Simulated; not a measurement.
Valence configurations of the plutonium ion Pu2+ (all share [Rn]). Method: scalar-relativistic Kohn-Sham, r2SCAN, spin-polarised, spherical densities, finite nucleus; open shells are filled with parallel spins first (spin-orbit coupling, left out, can overturn this in heavy ions); meta-GGA in the generalised Kohn-Sham scheme; Fermi nuclear charge, rms radius 5.8948 fm; computed with a radial shooting solver on a logarithmic mesh with Libxc functionals. Energies are relative to 5f6; eigenvalues in eV for spin up.

| valence | E (eV) | moment (Bohr magnetons) | e(5f) | e(6d) | e(7p) | e(7s) |
|---|---|---|---|---|---|---|
| 5f6 | 0.000 | 6 | -16.304 | - | - | - |
| 5f5.5 7s0.5 | 1.412 | 6 | -18.845 | - | - | -15.480 |
| 5f5.5 6d0.5 | 1.812 | 6 | -18.029 | -14.005 | - | - |
| 5f5 7s1 | 3.436 | 6 | -21.443 | - | - | -16.765 |
| 5f5 7p1 | 8.783 | 6 | -22.794 | - | -12.019 | - |
| 5f4 7s2 | 11.759 | 4 | -27.022 | - | - | -17.989 |
| 5f3 6d1 7s2 | 21.727 | 4 | -30.926 | -19.906 | - | -18.884 |
| 5f4 7p2 | 21.972 | 6 | -29.512 | - | -13.914 | - |
| 5f3 6d1 7s1 7p1 | 26.095 | 6 | -32.152 | -21.045 | -13.690 | -20.267 |
| 5f3 7s2 7p1 | 29.371 | 4 | -34.128 | - | -14.055 | -20.544 |

NIST lists [Rn] 5f6 as the ground configuration; this level of theory agrees among the configurations tried. The energies are those of spherical high-spin densities, not of single terms.

Timing: 10 timed runs behind this took 0.21 to 0.23 s of wall time each (median 0.23 s), on one thread (processor not recorded).
